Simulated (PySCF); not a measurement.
Structure elucidation problem

The spectra below were simulated for a compound C6H8O2Si.

1H NMR (400 MHz, computed): δ 7.29 (m, 1H), 7.26 (m, 1H), 7.00 (m, 1H), 6.87 (m, 1H), 5.68 (br s, 1H), 5.19 (s, 3H).

13C{1H} NMR (computed): δ 155.1 (C), 148.0 (C), 128.5 (CH), 123.4 (CH), 120.4 (CH), 118.0 (CH).

In vacuum, non-relativistic Hamiltonian, rapidly exchanging positions averaged, single conformer. PBE0/pcSseg-1 with gauge-including orbitals; structure optimised with GFN2-xTB; PySCF.

References, each an isolated molecule treated in the same way: 1H (31.72 ppm) and 13C (186.93 ppm) vs TMS.

Q: Choose the structure that fits.
A. CC(=O)C1=C[SiH2]C=CO1
B. C[SiH2]C1C(=O)C=CC1=O
C. C#CC(=O)C[SiH2]OC=C
D. Oc1ccccc1O[SiH3]
E. C#CCC(=O)O[SiH2]C=C
F. C#CC(=O)O[Si@@H](C)C=C

A: D. 

- The formula gives 4 degrees of unsaturation (1 ring in the answer).
- 6 carbon signals for 6 carbons: no two carbons are equivalent.
- Carbon types of the structure: 2 × C, 4 × CH, leaving 4 H on heteroatoms.
- δC 155.1, 148.0: aromatic carbon bearing oxygen; σ withdrawal by the attached heteroatom moves it downfield of the ring CH carbons.
- δC 128.5, 123.4, 120.4, 118.0: aromatic CH.
- δH 7.29, 7.26, 7.00, 6.87: hydrogen on an aromatic CH.
- δH 5.68: hydrogen on a phenol-type oxygen; exchangeable; this is the value without hydrogen bonding to other molecules.
- δH 5.19: hydrogen on a silicon bonded to O.

The others: C#CCC(=O)O[SiH2]C=C would give 6 signals for carbon-bound and other non-exchanging H, not 5; C#CC(=O)O[Si@@H](C)C=C would give 6 signals for carbon-bound and other non-exchanging H, not 5; C[SiH2]C1C(=O)C=CC1=O would give 4 carbon signals, not 6; C#CC(=O)C[SiH2]OC=C would give 6 signals for carbon-bound and other non-exchanging H, not 5; CC(=O)C1=C[SiH2]C=CO1 has carbons computed at 196.4, 164.8, 160.9, 108.2, 98.9, 28.9, with a different DEPT pattern.

OH/NH shifts are gas-phase values; hydrogen bonding in solution moves them, usually downfield. Shifts are as computed. Against solution values, carbons near 30 ppm lie about +3 ppm off and those near 130 ppm about +5 ppm. Of 1313 compounds with measured shifts, 239 miss one by over three times the rms of a fit or turn the order of signals round; such compounds aren't used in these exercises. Multiplicities follow the n + 1 count of equivalent neighbours, as no J values were calculated; m marks all less simple cases, F and P coupling included.

Cost: 6 timed runs behind this (PBE0/pcSseg-1 NMR shielding; inputs of 17 atoms) took 27 to 84 s of wall time each (median 42 s), on one thread of various AMD EPYC, Arm Neoverse and Intel Xeon processors (where recorded). Some hosts were shared with other jobs.
